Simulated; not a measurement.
Reactions of `CC[Si](F)(F)Cl`.

Isolated molecules relaxed with PBE0-D4/def2-TZVP; ΔE leaves out vibrations. CBS: MP2 limit from def2 TZ/QZ plus the TZ coupled-cluster correction, frozen cores. This one scheme is used for every species. Functionals use def2-TZVPP. Elements past krypton have def2 core potentials. For Ga, I outer-core shells are correlated without core-valence functions, which leaves a few kJ/mol of doubt a bond. Scalar relativity is left out up to krypton. Each species was taken in one conformer, which may not be the lowest.

```
                                                                                                                     reaction  MP2/CBS(def2) (kJ/mol)  PBE0-D4 (kJ/mol)  r2SCAN-D4 (kJ/mol)  CCSD/CBS(def2) (kJ/mol)  CCSD(T)/CBS(def2) (kJ/mol)
                                             `CC[Si](F)(F)Cl` + `C[O][Ga]([OH])[O]C` → `C[O][Ga]([O]C)[O]C` + `C[Si](F)(F)Cl`                      57                50                  47                       52                          52
                                                                               `CC[Si](F)(F)Cl` + H₂O → `CCO` + `F[SiH](F)Cl`                     103                95                  93                       95                          96
`CC[Si](F)(F)Cl` + `C[B-]1(F)OC(C(F)(F)F)=CC(C(F)(F)F)=[O+]1` → `CC[Si](F)(F)F` + `C[B-]1(Cl)OC(C(F)(F)F)=CC(C(F)(F)F)=[O+]1`                     -10                 3                   3                       -3                          -5
                                                    `CC[Si](F)(F)Cl` + `C=C[SiH](Cl)Cl` → `F[Si](F)(Cl)[SiH](Cl)Cl` + `C=CCC`                      72                57                  64                       68                          67
                                                                              `CC[Si](F)(F)Cl` + NH₃ → `N[Si](F)(F)Cl` + `CC`                     -63               -60                 -64                      -65                         -62
                                                                               `CC[Si](F)(F)Cl` + HI → `F[Si](F)(Cl)I` + `CC`                     -74               -63                 -63                      -63                         -64
```

Largest T1 diagnostic: 0.015, for `C[B-]1(Cl)OC(C(F)(F)F)=CC(C(F)(F)F)=[O+]1`.

Wall-clock times of runs on species here (2 to 20 atoms): PBE0-D4/def2-TZVPP single point (18 runs), 0.2 to 18 s each on 2 to 11 threads, plus one NVIDIA H100 GPU for 5 of the runs; r2SCAN-D4/def2-TZVPP single point (18 runs), 0.45 to 11 s each on 2 to 11 threads, plus one NVIDIA H100 GPU for 5 of the runs; CCSD(T)/def2-TZVPP single point (18 runs), 0.3 s to 6.2 min each on 2 to 11 threads, plus one NVIDIA H100 GPU for 7 of the runs; PBE0-D4/def2-TZVP vibrational analysis (13 runs), 0.8 s to 3.8 min each on 2 to 4 threads, plus one NVIDIA H100 GPU for one of the runs. They ran on various AMD EPYC, Arm Neoverse and Intel Xeon processors (where recorded). Some hosts and some GPUs were shared, so the times are rough. The program was a development build.
